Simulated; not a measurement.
Reaction (formal exchange of groups at the Si–Te bond): `B[Te][SiH2]N` + `CCN` → `NC[SiH2]N` + `B[Te]C`

Computed with an electronic-structure code on PBE0-D4/def2-TZVP structures; ΔE is electronic, products minus reactants. CCSD(T)/CBS is the MP2 limit (def2-TZVPP, def2-QZVPP) plus CCSD(T) − MP2 in def2-TZVPP, frozen cores. Functionals use def2-TZVPP. def2 core potentials past Kr. For Te outer-core shells are correlated without core-valence functions, which leaves a few kJ/mol of doubt a bond. One conformer a species, not always the lowest.

| level | ΔE (eV) |
| --- | --- |
| PBE0-D4 | 0.73 |
| ωB97M-V | 0.64 |
| PBE | 0.70 |
| MP2/def2-QZVPP | 0.68 |

Task: What does CCSD(T)/CBS give? (Best estimate.)

Result: the program gave: +0.65 eV. The listed levels differ from it by 0.08, -0.01, 0.05, 0.03 eV.

Largest T1 diagnostic among the species: 0.015.

In def2-TZVPP, CCSD(T) changes the Hartree–Fock value by −0.10 eV (the triples alone add −0.01 eV) and MP2 changes it by −0.06 eV.

CCSD(T)/CBS has its own doubt, a few kJ/mol and more with outer-core shells, so smaller differences from it don't rank the levels.

Wall times of runs on species here (8 to 12 atoms): PBE0-D4/def2-TZVPP single point (4 runs), 1.2 to 2.8 s each; PBE0-D4/def2-TZVP vibrational analysis (3 runs), 47 s to 2.3 min each. They ran on 2 to 4 threads of various Arm Neoverse and Intel Xeon processors (where recorded). Some hosts were shared, and the program was a development build.
